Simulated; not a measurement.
Species: Hf11+. Configuration: [Kr] 4d10 4f(5/2: 6, 7/2: 6) 5s1 5p(1/2: 2, 3/2: 0) (not the ground configuration).

Calculated with a radial shooting solver on a logarithmic mesh with Libxc functionals: Dirac Kohn-Sham, PBE, spin-unpolarised, spherical densities, finite nucleus; Fermi nuclear charge, rms radius 5.347 fm.

Energy parts (Ry):
| part | energy |
|---|---|
| total | -30113.4142 |
| kinetic | 33680.8168 |
| electron-nucleus | -74064.7647 |
| Hartree | 10875.1694 |
| exchange-correlation | -604.6358 |

Orbitals (lengths in bohr, moments of r in powers of bohr; <r^-3> diverges for s and p1/2; r(90%) holds 90 % of the orbital's charge):
orbital  occ.  eigenvalue (Ry)      <r^2>  r(90%)       <r^4>  <r^-3>
1s1/2       2        -4805.924  0.0004952  0.0345   6.626e-07       -
2s1/2       2        -834.0663   0.007583   0.125   0.0001002       -
2p1/2       2        -797.4468   0.005432   0.110  0.00006067       -
2p3/2       4        -709.8391   0.006638   0.120  0.00008641   14850
3s1/2       2        -201.7461    0.04966   0.306    0.003730       -
3p1/2       2        -185.4749    0.04569   0.298    0.003308       -
3p3/2       4        -166.6944    0.05234   0.318    0.004300    3321
3d3/2       4        -139.1011    0.04077   0.290    0.002950   571.6
3d5/2       6        -135.0041    0.04260   0.296    0.003196   490.7
4s1/2       2        -52.55239     0.2458   0.670     0.08756       -
4p1/2       2        -45.86494     0.2540   0.687     0.09593       -
4p3/2       4        -41.52124     0.2890   0.732      0.1239   769.7
4d3/2       4        -30.49144     0.3146   0.780      0.1576   116.1
4d5/2       6        -29.68478     0.3273   0.796      0.1703   97.88
5s1/2       1        -18.06526      1.163    1.44       1.880       -
4f5/2       6        -15.88829     0.4232   0.955      0.3546   18.39
5p1/2       2        -15.82460      1.309    1.53       2.407       -
4f7/2       6        -15.73883     0.4321   0.965      0.3690   17.65
5p3/2       0        -14.93552      1.455    1.62       2.961   160.1

The highest occupied level is 4f7/2 at -214.14 eV. The density falls to 0.001 e/bohr^3 at r = 2.20 bohr. Summed over all electrons, <r^2> = 15.16 bohr^2, which gives a Langevin (diamagnetic) susceptibility term of -12 x 10^-6 cm^3/mol. The electron density at the nucleus is 1.208e+06 e/bohr^3.

The run behind this took 0.17 s of wall time on one thread (processor not recorded).
